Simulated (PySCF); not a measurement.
Ionisation energy along the 5-electron series

Calculated with PySCF 2.14 and a two-component X2C-1e Hamiltonian (Gaussian nucleus, no Breit or QED terms), each ion in its own even-tempered basis scaled to its charge; GMP2 freezes nothing and drops the highest virtual spinors. Values in eV. NIST values: (m) measured, (s) semi-empirical, (t) theoretical.

| ion | configuration | GHF (spin-free) | GMP2 (spin-free) | GHF (screened spin-orbit) | GMP2 (screened spin-orbit) | NIST |
| --- | --- | --- | --- | --- | --- | --- |
| Pa⁸⁶⁺ | [He] 2s2 2p1 | 27953.7 | 27954.0 | 30836.5 | 30833.5 | 30800 ± 240 (t) |
| U⁸⁷⁺ | [He] 2s2 2p1 | 28635.0 | 28635.3 | 31682.6 | 31679.5 | 31640 ± 250 (t) |
| Np⁸⁸⁺ | [He] 2s2 2p1 | 29326.1 | 29326.4 | 32547.3 | 32544.2 | 32500 ± 300 (t) |

Between Z = 91 and Z = 93 the GMP2 (screened spin-orbit) value grows as Z to the power 2.48.
